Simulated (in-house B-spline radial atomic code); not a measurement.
Inner levels of curium as electrons are removed. A shift is the extra binding of the orbital against the neutral atom ([Rn] 5f7 6d1 7s2). Computed with a B-spline radial code for spherical atoms: non-relativistic Hartree-Fock, average of the configuration, point nuclei.

This level leaves out relativity, spin-orbit splitting included, which matters for heavy ions.

```csv
ion,configuration,shift of 3p (eV),shift of 2s (eV),shift of 2p (eV),radius of 3p (bohr),radius of 2s (bohr),radius of 2p (bohr),Σ<r²> (bohr²),change of density at nucleus (bohr⁻³)
Cm70+,[Ar] 3d8,4375.89,4744.23,4775.31,0.14877,0.06548,0.055218,0.39355,-3356.26
Cm71+,[Ar] 3d7,?,?,?,?,?,?,?,?
Cm72+,[Ar] 3d6,4699.8,5180.05,5219.16,0.14752,0.065382,0.055128,0.34956,-2884.82
Cm73+,[Ar] 3d5,?,?,?,?,?,?,?,?
Cm74+,[Ar] 3d4,?,?,?,?,?,?,?,?
Cm75+,[Ar] 3d3,5194.49,5847.55,5899.6,0.14567,0.065229,0.054986,0.28698,-2153.93
Cm76+,[Ar] 3d2,5361.74,6073.69,6130.31,0.14507,0.065176,0.054937,0.26698,-1903.98
Cm77+,[Ar] 3d1,5530.16,6301.65,6362.95,0.14446,0.065122,0.054887,0.24739,-1650.85
Cm78+,[Ne] 3s2 3p6,5699.75,6531.41,6597.53,0.14387,0.065068,0.054836,0.22821,-1394.56
Cm79+,[Ne] 3s2 3p5,5861.22,6738.65,6810.13,0.14333,0.065015,0.054829,0.20321,-1124.28
```

(1) Fill in the row of Cm71+.

(2) Fill in the row of Cm73+.

(3) Fill in the row of Cm74+.

## Answers

(1) shift of 3p (eV): 4537.25; shift of 2s (eV): 4961.22; shift of 2p (eV): 4996.25; radius of 3p (bohr): 0.14814; radius of 2s (bohr): 0.065431; radius of 2p (bohr): 0.055173; Σ<r²> (bohr²): 0.37132; change of density at nucleus (bohr⁻³): -3122.12.

(2) shift of 3p (eV): 4863.52; shift of 2s (eV): 5400.72; shift of 2p (eV): 5444.02; radius of 3p (bohr): 0.1469; radius of 2s (bohr): 0.065332; radius of 2p (bohr): 0.055081; Σ<r²> (bohr²): 0.32825; change of density at nucleus (bohr⁻³): -2644.35.

(3) shift of 3p (eV): 5028.42; shift of 2s (eV): 5623.22; shift of 2p (eV): 5670.84; radius of 3p (bohr): 0.14628; radius of 2s (bohr): 0.065281; radius of 2p (bohr): 0.055034; Σ<r²> (bohr²): 0.3074; change of density at nucleus (bohr⁻³): -2400.72.

Time and hardware: 11 timed runs behind this took 0.02 to 0.15 s of wall time each (median 0.05 s), on one thread (processor not recorded).
